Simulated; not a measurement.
The gradient vanishes at this geometry of C2H6Al (charge +1), reached from a start meant as [Al(Me)2]+.

```xyz
9

Al    -1.1470     0.3825     1.2667
C      1.0805     0.0508    -0.8210
H      1.7911    -0.4987    -1.4347
H      1.1466     1.1369    -0.8357
H     -0.1707    -0.1528    -1.2239
C      0.1107    -0.5894    -0.0569
H      0.1340    -1.6751    -0.1564
H     -1.4173     1.8350     0.7675
H     -1.5280    -0.4890     2.4944
```
Charge +1, spin multiplicity 1.

Question: Is this stationary point a minimum or a saddle point for frozen-core MP2/def2-TZVP, restricted? Give the evidence from the Hessian.

Answer: Minimum. Modes (cm⁻¹): 105, 199, 359, 482, 548, 604 (the lowest ones). Another start of this set ends 66.8 kcal/mol lower at this level (the intended structure, SMILES [CH3][Al+][CH3]; D3).
